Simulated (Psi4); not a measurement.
Input for Psi4:
```
memory 2 GB

molecule {
0 1
  Cl    2.10328556    0.36099099    0.01830268
  C     0.55226406   -0.36482497   -0.00124048
  C    -0.55226406    0.36482497    0.00124048
  Cl   -2.10328556   -0.36099099   -0.01830268
  H     0.55829032   -1.44326218   -0.01538865
  H    -0.55829032    1.44326218    0.01538865
}

set basis 3-21g

energy('b3lyp5')
print_variables()
```

### Question
What does this run give for the total energy, number of basis functions, dipole moment?

### Answer

- total energy = -992.7513 Eh
- number of basis functions = 48
- dipole moment = 0.00 D
